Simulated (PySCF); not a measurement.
## Gas-phase XPS of `[SiH3]N[SiH]1C[SiH2]C1`, computed

C₂H₁₁NSi₃.
SMILES with atom numbers: `[SiH3:1][NH:2][SiH:3]1[CH2:4][SiH2:5][CH2:6]1`

Structure used (PBE0-D3(BJ)/def2-SVP), in Å, numbered top down from 1:
```xyz
17
C2H11NSi3 angstrom
Si     2.2729   -0.8328    0.9552
N      1.6931    0.5245    0.0345
Si     0.0689    0.8105   -0.5281
C     -0.9081   -0.7931   -0.8256
Si    -2.0696   -0.2796    0.5950
C     -1.1777    1.3895    0.7924
H      2.8685   -1.9235    0.1188
H      1.1179   -1.4145    1.7057
H      3.3204   -0.3791    1.9208
H      2.3755    1.2417   -0.1926
H      0.1522    1.7316   -1.7052
H     -0.3637   -1.7408   -0.6928
H     -1.3972   -0.8246   -1.8125
H     -1.9482   -1.1611    1.7975
H     -3.5129   -0.1819    0.2117
H     -1.7759    2.2674    0.5008
H     -0.7479    1.5819    1.7874
```

Computed, not measured: delta-SCF UKS SCAN, pcX-2 on the ionised atom, pcseg-1 elsewhere, spin-free X2C in PySCF 2.14.0. Each binding energy is the total energy of the core-ionised species, with the hole localised on one atom, minus that of the ground state; both are solved self-consistently, so orbital relaxation is included.

Problem. What binding energy does each computed site have?

Solution. 
```json
{"atom(s)": "Si1", "bonded to": "N and 3 H", "level": "Si 2p3/2", "binding energy (eV)": "107.00", "2p1/2 (eV)": "107.63", "above the level's lowest (eV)": "+0.74", "count": "1"}
{"atom(s)": "Si1", "bonded to": "N and 3 H", "level": "Si 1s", "binding energy (eV)": "1846.87", "2p1/2 (eV)": "–", "above the level's lowest (eV)": "+0.79", "count": "1"}
{"atom(s)": "N2", "bonded to": "H and 2 Si", "level": "N 1s", "binding energy (eV)": "404.03", "2p1/2 (eV)": "–", "above the level's lowest (eV)": "0.00", "count": "1"}
{"atom(s)": "Si3", "bonded to": "N, 2 C and H", "level": "Si 2p3/2", "binding energy (eV)": "106.55", "2p1/2 (eV)": "107.17", "above the level's lowest (eV)": "+0.29", "count": "1"}
{"atom(s)": "Si3", "bonded to": "N, 2 C and H", "level": "Si 1s", "binding energy (eV)": "1846.48", "2p1/2 (eV)": "–", "above the level's lowest (eV)": "+0.40", "count": "1"}
{"atom(s)": "C4/C6", "bonded to": "2 H and 2 Si", "level": "C 1s", "binding energy (eV)": "289.35", "2p1/2 (eV)": "–", "above the level's lowest (eV)": "0.00", "count": "2"}
{"atom(s)": "Si5", "bonded to": "2 C and 2 H", "level": "Si 2p3/2", "binding energy (eV)": "106.26", "2p1/2 (eV)": "106.89", "above the level's lowest (eV)": "0.00", "count": "1"}
{"atom(s)": "Si5", "bonded to": "2 C and 2 H", "level": "Si 1s", "binding energy (eV)": "1846.08", "2p1/2 (eV)": "–", "above the level's lowest (eV)": "0.00", "count": "1"}
```

Lowest listed Si 1s: Si5, bonded to 2 C and 2 H. Highest, 0.79 eV above it: Si1, bonded to N and 3 H. The widest gap between neighbouring values is 0.40 eV, between 1846.08 and 1846.48 eV.

Lowest listed Si 2p3/2: Si5, bonded to 2 C and 2 H. Highest, 0.74 eV above it: Si1, bonded to N and 3 H. Summing the Pauling electronegativity differences to the bonded atoms, each weighted by its formal bond order, gives +1.90 for the lowest site and +2.04 for the highest; the largest sum, +2.74, belongs to Si3, 0.45 eV below the top.

Problem. Which effective nuclear charge Zeff reproduces each element's mean 1s value in the hydrogen-like formula E = 13.606 eV × Zeff²?

Solution. C (Z = 6): mean 289.3 eV, Zeff = 4.61, Z − Zeff = 1.39; N (Z = 7): mean 404.0 eV, Zeff = 5.45, Z − Zeff = 1.55; Si (Z = 14): mean 1846.5 eV, Zeff = 11.65, Z − Zeff = 2.35. Means run over the listed sites, weighted by atom count.

Problem. Give the binding energy of Si 1s of Si3 in hartree and in kJ/mol.

Solution. 1846.48 eV = 67.8569 Eh = 178158 kJ/mol.

Topologically equivalent atoms share the value of their first member; where this conformer doesn't relate them by symmetry, their own values could differ. The 2p values add to the ΔSCF energy of one spin-free hole a correction within the shell (spin–orbit coupling, ligand field). 2p1/2 minus 2p3/2 (ligand field included): Si 0.62 eV. Isolated species at its PBE0-D3(BJ)/def2-SVP geometry (one conformer only).

Hardware: one thread, Arm Neoverse N1 (aarch64), no GPU (shared host). Cost: 2.8 min wall, 0.68 GiB resident at most.
